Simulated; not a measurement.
The numbers below are computed, except where a source is named.
The antimony ion Sb3+, configuration [Kr] 4d10 5s1 6s1 (not the ground configuration). Level of theory: Dirac Kohn-Sham, LDA (Slater exchange, VWN5 correlation), spin-unpolarised, spherical densities, finite nucleus; Fermi nuclear charge, rms radius 4.6802 fm (a radial shooting solver on a logarithmic mesh with Libxc functionals).

X-ray form factor f0, the Fourier transform of the density (f0(0) = 48):

sin(theta)/lambda (1/angstrom),f0 (electrons)
0.05,47.245
0.1,45.438
0.15,43.256
0.2,40.901
0.25,38.365
0.3,35.744
0.4,30.812
0.5,26.755
0.6,23.619
0.8,19.424
1,16.687
1.25,13.867
1.5,11.329
2,7.653

Run time: the run behind this took 0.15 s of wall time on one thread (processor not recorded).
